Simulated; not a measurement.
Neutral platinum, configuration [Kr] 4d10 4f14 5s2 5p4 5d9 6s1 7s2 (not the ground configuration).

Method: scalar-relativistic Kohn-Sham, PBE, spin-polarised, spherical densities, finite nucleus; open shells are filled with parallel spins first (spin-orbit coupling, left out, can overturn this in heavy ions); Fermi nuclear charge, rms radius 5.427 fm; computed with a radial shooting solver on a logarithmic mesh with Libxc functionals.

Energy parts (hartree):
part                       energy
total                 -18405.1016
kinetic                20516.3333
electron-nucleus      -45673.8373
Hartree                 7105.6691
exchange-correlation    -353.2668

Orbitals (lengths in bohr, moments of r in powers of bohr; r(max) is where P^2 peaks; r(90%) holds 90 % of the orbital's charge):
[
 {"orbital": "1s up", "occ.": "1", "eigenvalue (hartree)": "-2881.861", "r(max)": "0.01062", "<r^2>": "0.0004062", "r(90%)": "0.0313"},
 {"orbital": "1s down", "occ.": "1", "eigenvalue (hartree)": "-2881.850", "r(max)": "0.01062", "<r^2>": "0.0004062", "r(90%)": "0.0313"},
 {"orbital": "2s up", "occ.": "1", "eigenvalue (hartree)": "-506.9466", "r(max)": "0.06123", "<r^2>": "0.006203", "r(90%)": "0.112"},
 {"orbital": "2s down", "occ.": "1", "eigenvalue (hartree)": "-506.9378", "r(max)": "0.06123", "<r^2>": "0.006203", "r(90%)": "0.112"},
 {"orbital": "2p up", "occ.": "3", "eigenvalue (hartree)": "-439.5934", "r(max)": "0.05058", "<r^2>": "0.005201", "r(90%)": "0.106"},
 {"orbital": "2p down", "occ.": "3", "eigenvalue (hartree)": "-439.5823", "r(max)": "0.05059", "<r^2>": "0.005201", "r(90%)": "0.106"},
 {"orbital": "3s up", "occ.": "1", "eigenvalue (hartree)": "-119.6706", "r(max)": "0.1726", "<r^2>": "0.04004", "r(90%)": "0.274"},
 {"orbital": "3s down", "occ.": "1", "eigenvalue (hartree)": "-119.6630", "r(max)": "0.1726", "<r^2>": "0.04004", "r(90%)": "0.274"},
 {"orbital": "3p up", "occ.": "3", "eigenvalue (hartree)": "-100.0448", "r(max)": "0.1717", "<r^2>": "0.04105", "r(90%)": "0.281"},
 {"orbital": "3p down", "occ.": "3", "eigenvalue (hartree)": "-100.0362", "r(max)": "0.1717", "<r^2>": "0.04105", "r(90%)": "0.281"},
 {"orbital": "3d up", "occ.": "5", "eigenvalue (hartree)": "-78.72271", "r(max)": "0.1398", "<r^2>": "0.03401", "r(90%)": "0.264"},
 {"orbital": "3d down", "occ.": "5", "eigenvalue (hartree)": "-78.71306", "r(max)": "0.1398", "<r^2>": "0.03401", "r(90%)": "0.264"},
 {"orbital": "4s up", "occ.": "1", "eigenvalue (hartree)": "-26.32477", "r(max)": "0.3899", "<r^2>": "0.1945", "r(90%)": "0.595"},
 {"orbital": "4s down", "occ.": "1", "eigenvalue (hartree)": "-26.30936", "r(max)": "0.3899", "<r^2>": "0.1944", "r(90%)": "0.595"},
 {"orbital": "4p up", "occ.": "3", "eigenvalue (hartree)": "-19.88564", "r(max)": "0.4100", "<r^2>": "0.2219", "r(90%)": "0.641"},
 {"orbital": "4p down", "occ.": "3", "eigenvalue (hartree)": "-19.86982", "r(max)": "0.4100", "<r^2>": "0.2218", "r(90%)": "0.641"},
 {"orbital": "4d up", "occ.": "5", "eigenvalue (hartree)": "-12.05376", "r(max)": "0.4181", "<r^2>": "0.2533", "r(90%)": "0.699"},
 {"orbital": "4d down", "occ.": "5", "eigenvalue (hartree)": "-12.03483", "r(max)": "0.4182", "<r^2>": "0.2528", "r(90%)": "0.698"},
 {"orbital": "5s up", "occ.": "1", "eigenvalue (hartree)": "-4.48111", "r(max)": "0.8665", "<r^2>": "0.9989", "r(90%)": "1.35"},
 {"orbital": "5s down", "occ.": "1", "eigenvalue (hartree)": "-4.38429", "r(max)": "0.8644", "<r^2>": "0.9974", "r(90%)": "1.35"},
 {"orbital": "4f up", "occ.": "7", "eigenvalue (hartree)": "-3.34972", "r(max)": "0.3850", "<r^2>": "0.3223", "r(90%)": "0.830"},
 {"orbital": "4f down", "occ.": "7", "eigenvalue (hartree)": "-3.32212", "r(max)": "0.3848", "<r^2>": "0.3189", "r(90%)": "0.825"},
 {"orbital": "5p up", "occ.": "3", "eigenvalue (hartree)": "-2.76617", "r(max)": "0.9704", "<r^2>": "1.322", "r(90%)": "1.57"},
 {"orbital": "5p down", "occ.": "1", "eigenvalue (hartree)": "-2.66581", "r(max)": "0.9694", "<r^2>": "1.327", "r(90%)": "1.57"},
 {"orbital": "5d up", "occ.": "5", "eigenvalue (hartree)": "-0.81508", "r(max)": "1.207", "<r^2>": "2.511", "r(90%)": "2.23"},
 {"orbital": "5d down", "occ.": "4", "eigenvalue (hartree)": "-0.72706", "r(max)": "1.214", "<r^2>": "2.586", "r(90%)": "2.27"},
 {"orbital": "6s up", "occ.": "1", "eigenvalue (hartree)": "-0.57067", "r(max)": "2.123", "<r^2>": "6.565", "r(90%)": "3.50"},
 {"orbital": "6s down", "occ.": "0", "eigenvalue (hartree)": "-0.51589", "r(max)": "2.140", "<r^2>": "6.783", "r(90%)": "3.56"},
 {"orbital": "6p up", "occ.": "0", "eigenvalue (hartree)": "-0.26736", "r(max)": "2.671", "<r^2>": "11.64", "r(90%)": "4.75"},
 {"orbital": "6p down", "occ.": "0", "eigenvalue (hartree)": "-0.22592", "r(max)": "2.737", "<r^2>": "13.26", "r(90%)": "5.17"},
 {"orbital": "7s up", "occ.": "1", "eigenvalue (hartree)": "-0.09085", "r(max)": "5.889", "<r^2>": "46.28", "r(90%)": "9.17"},
 {"orbital": "7s down", "occ.": "1", "eigenvalue (hartree)": "-0.09003", "r(max)": "5.960", "<r^2>": "47.74", "r(90%)": "9.27"},
 {"orbital": "6d up", "occ.": "0", "eigenvalue (hartree)": "-0.04035", "r(max)": "5.748", "<r^2>": "50.71", "r(90%)": "9.99"},
 {"orbital": "6d down", "occ.": "0", "eigenvalue (hartree)": "-0.03722", "r(max)": "6.049", "<r^2>": "56.31", "r(90%)": "10.4"}
]

The highest occupied level is 7s down at -2.450 eV. The configuration is held as typed, so some empty levels lie below it. Spin moment in Bohr magnetons: 4. The electron density at the nucleus is 2.117e+06 e/bohr^3 (large components only).

The calculation behind this took 0.37 s on one thread of Arm Neoverse V2. The host was shared with other jobs, which can slow a run.
